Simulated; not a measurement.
The numbers below are computed, except where a source is named.
Ag4+, configuration [Kr] 4d7.

Code: a radial shooting solver on a logarithmic mesh with Libxc functionals. Model: Dirac Kohn-Sham, PW91, spin-unpolarised, spherical densities, finite nucleus; open shells fill j = l - 1/2 first; Fermi nuclear charge, rms radius 4.5454 fm.

Energy parts (eV):
part                       energy
total                 -144591.891
kinetic                151323.827
electron-nucleus      -348194.102
Hartree                 56315.986
exchange-correlation    -4037.602

Orbitals (lengths in bohr, moments of r in powers of bohr; r(max) is where P^2 peaks):
| orbital | occ. | eigenvalue (eV) | <r^4> | r(max) | small-component weight |
|---|---|---|---|---|---|
| 1s1/2 | 2 | -25375.60 | 4.451e-06 | 0.02015 | 2.96e-02 |
| 2s1/2 | 2 | -3785.202 | 0.0007900 | 0.1141 | 6.21e-03 |
| 2p1/2 | 2 | -3522.068 | 0.0005145 | 0.08818 | 6.22e-03 |
| 2p3/2 | 4 | -3346.672 | 0.0005931 | 0.09243 | 5.97e-03 |
| 3s1/2 | 2 | -741.1579 | 0.03699 | 0.3327 | 1.75e-03 |
| 3p1/2 | 2 | -636.4641 | 0.03662 | 0.3192 | 1.69e-03 |
| 3p3/2 | 4 | -605.4903 | 0.04102 | 0.3291 | 1.62e-03 |
| 3d3/2 | 4 | -420.0761 | 0.03713 | 0.2720 | 1.51e-03 |
| 3d5/2 | 6 | -413.8355 | 0.03849 | 0.2749 | 1.49e-03 |
| 4s1/2 | 2 | -151.1602 | 1.249 | 0.8195 | 4.53e-04 |
| 4p1/2 | 2 | -117.7011 | 1.684 | 0.8542 | 4.00e-04 |
| 4p3/2 | 4 | -112.3617 | 1.887 | 0.8781 | 3.82e-04 |
| 4d3/2 | 4 | -60.3452 | 4.776 | 0.9909 | 2.62e-04 |
| 4d5/2 | 3 | -59.6209 | 4.958 | 1.0000 | 2.57e-04 |

The highest occupied level is 4d5/2 at -59.621 eV. The electron density at the nucleus is 1.457e+05 e/bohr^3. The density falls to 0.001 e/bohr^3 at r = 2.90 bohr.

Run time: the calculation behind this took 0.12 s of wall time on one thread (processor not recorded).
